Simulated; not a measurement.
Coherent X-ray form factor from a spherical all-electron density. Calculated with a radial shooting solver on a logarithmic mesh with Libxc functionals: Dirac Kohn-Sham, relativistic LDA (MacDonald-Vosko exchange, VWN5 correlation), spin-unpolarised, spherical densities, finite nucleus; Fermi nuclear charge, rms radius of each element as measured or else 0.836 A^(1/3) + 0.57 fm.

sin(theta)/lambda (1/angstrom),f0 (electrons)
0.05,75.739
0.1,74.968
0.15,73.718
0.2,72.041
0.25,70.000
0.3,67.672
0.4,62.466
0.5,57.019
0.6,51.793
0.8,42.943
1,36.327
1.25,30.108
1.5,25.174
2,18.280

The species is in the configuration that NIST lists as its ground one. Which atom or ion scatters so?

Answer. The plutonium ion Pu18+, [Xe] 4f14 5d8. Extrapolating in s^2 from the first two rows gives f0(0) = 76.0, near the electron count 76; among species with that count, the fall with angle is slower the higher Z, and the table is that of Z = 94.

Run time: the calculation behind this took 0.15 s of wall time on one thread (processor not recorded).
